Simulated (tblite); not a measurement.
C5H5N3 (charge -1 and doublet state).
Numbering: `[N:1]#[C:2]/[C:3](=[CH:4]\[C:5]=[N-:6])[CH2:7][NH2:8]` (hydrogens: H9 on C4; H10, H11 on C7; H12, H13 on N8)
Bond orders are those of one Lewis drawing.

Computed with GFN2-xTB (tblite), gas phase: L-BFGS steps from a force-field or distance-geometry start until the largest atomic force falls under 0.01 eV/Å.

Step 25: E = -601.6451 eV
```
atom  x, y, z in Å  |  force x, y, z in eV/Å
N1      0.4307    2.3226   -1.3105   -0.028   0.206  -0.045
C2      0.3812    1.2582   -0.8343    0.089   0.030  -0.060
C3      0.2326    0.0047   -0.3047    0.177   0.090  -0.039
C4      1.3141   -0.7360    0.2200   -0.074  -0.095   0.056
C5      2.6151   -0.3164    0.2999   -0.557  -0.222   0.013
N6      3.7368   -0.0249    0.4222    0.369   0.104   0.011
C7     -1.1819   -0.5037   -0.2881    0.098  -0.001  -0.028
N8     -2.0811    0.2568    0.5985   -0.021   0.037   0.031
H9      1.0885   -1.7367    0.5849    0.117   0.027   0.027
H10    -1.2122   -1.5530    0.0114   -0.024  -0.110   0.102
H11    -1.6195   -0.4205   -1.2887   -0.100  -0.038  -0.118
H12    -1.7164    0.2162    1.5467    0.054  -0.083   0.092
H13    -1.9924    1.2332    0.3250   -0.100   0.057  -0.042
```

Step 26: E = -601.6490 eV
```
atom  x, y, z in Å  |  force x, y, z in eV/Å
N1      0.3986    2.3388   -1.3319   -0.043   0.006   0.042
C2      0.3659    1.2754   -0.8476    0.162   0.049  -0.040
C3      0.2376    0.0220   -0.3047    0.188   0.094  -0.071
C4      1.3152   -0.7266    0.2201    0.014  -0.018   0.027
C5      2.6236   -0.3294    0.3092    0.093  -0.058   0.075
N6      3.7598   -0.0741    0.4446   -0.361  -0.046  -0.075
C7     -1.1723   -0.5001   -0.2857    0.060   0.014  -0.063
N8     -2.0782    0.2478    0.6002   -0.094   0.110   0.105
H9      1.0906   -1.7320    0.5778    0.062   0.088   0.004
H10    -1.1950   -1.5510    0.0110   -0.006  -0.086   0.113
H11    -1.6190   -0.4197   -1.2813   -0.074  -0.045  -0.181
H12    -1.7068    0.2216    1.5457    0.060  -0.080   0.120
H13    -2.0246    1.2278    0.3247   -0.062  -0.028  -0.056
```

Step 27: E = -601.6538 eV
```
atom  x, y, z in Å  |  force x, y, z in eV/Å
N1      0.4070    2.3394   -1.3267   -0.035   0.052   0.014
C2      0.3731    1.2744   -0.8472    0.137   0.000  -0.012
C3      0.2393    0.0210   -0.3063    0.113   0.034  -0.067
C4      1.3121   -0.7310    0.2226   -0.033  -0.016   0.011
C5      2.6169   -0.3292    0.3092   -0.113  -0.085   0.034
N6      3.7478   -0.0611    0.4359   -0.012   0.020  -0.024
C7     -1.1719   -0.5011   -0.2877    0.029   0.022  -0.049
N8     -2.0761    0.2513    0.5996   -0.087   0.011   0.078
H9      1.0920   -1.7358    0.5813    0.026   0.066   0.008
H10    -1.1965   -1.5530    0.0143    0.001  -0.008   0.077
H11    -1.6210   -0.4223   -1.2846   -0.043  -0.049  -0.115
H12    -1.7076    0.2178    1.5461    0.062  -0.061   0.103
H13    -2.0196    1.2301    0.3256   -0.046   0.014  -0.058
```

**Question.** Estimate the geometry and energy of step 28. (The exact step hangs on the optimiser's Hessian estimate; all steps are aligned on step 27, rigid shifts and turns removed.)

**Answer.** E = -601.6575 eV, largest force 0.159 eV/Å
```
atom  x, y, z in Å  |  force x, y, z in eV/Å
N1      0.4055    2.3451   -1.3278   -0.017  -0.049   0.055
C2      0.3811    1.2782   -0.8494    0.088   0.081  -0.043
C3      0.2431    0.0256   -0.3083    0.004  -0.034  -0.070
C4      1.3069   -0.7330    0.2261   -0.023  -0.004  -0.005
C5      2.6099   -0.3335    0.3122   -0.130  -0.069   0.012
N6      3.7390   -0.0609    0.4316    0.150   0.051   0.006
C7     -1.1687   -0.5007   -0.2902   -0.020   0.030  -0.018
N8     -2.0738    0.2519    0.6015   -0.047  -0.037   0.032
H9      1.0905   -1.7378    0.5821   -0.026   0.035   0.017
H10    -1.1887   -1.5545    0.0198   -0.003   0.109   0.017
H11    -1.6216   -0.4259   -1.2892   -0.001  -0.056  -0.012
H12    -1.7037    0.2146    1.5485    0.050  -0.027   0.033
H13    -2.0240    1.2315    0.3253   -0.024  -0.031  -0.023
```

The energy changes by -0.0036 eV. The first-order estimate −F·Δx gives -0.0060 eV and the mean of the old and new forces, exact on a quadratic surface, -0.0037 eV. The step makes an angle of 48° with the force vector and moves no atom by more than 0.010 Å.

What follows is the cost of the whole relaxation. Time: 0.57 s of wall time. Hardware: an Arm Neoverse V1 with one thread, no GPU, shared host.
